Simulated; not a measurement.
The numbers below are computed, except where a source is named.
Ac+, 88 electrons, occupied as [Xe] 4f14 5d10 6s1 6p6 7s2 7p1 (not the ground configuration). Level of theory: scalar-relativistic Kohn-Sham, SOGGA, spin-polarised, spherical densities, finite nucleus; open shells are filled with parallel spins first (spin-orbit coupling, left out, can overturn this in heavy ions); Fermi nuclear charge, rms radius 5.6697 fm (a radial shooting solver on a logarithmic mesh with Libxc functionals).

X-ray form factor f0, the Fourier transform of the density (f0(0) = 88):

| sin(theta)/lambda (1/angstrom) | f0 (electrons) |
|---|---|
| 0.05 | 86.264 |
| 0.1 | 82.368 |
| 0.15 | 78.136 |
| 0.2 | 74.094 |
| 0.25 | 70.185 |
| 0.3 | 66.415 |
| 0.4 | 59.562 |
| 0.5 | 53.670 |
| 0.6 | 48.536 |
| 0.8 | 40.158 |
| 1 | 33.841 |
| 1.25 | 27.738 |
| 1.5 | 22.942 |
| 2 | 16.781 |

Run time: the run behind this took 0.43 s on one thread (processor not recorded).
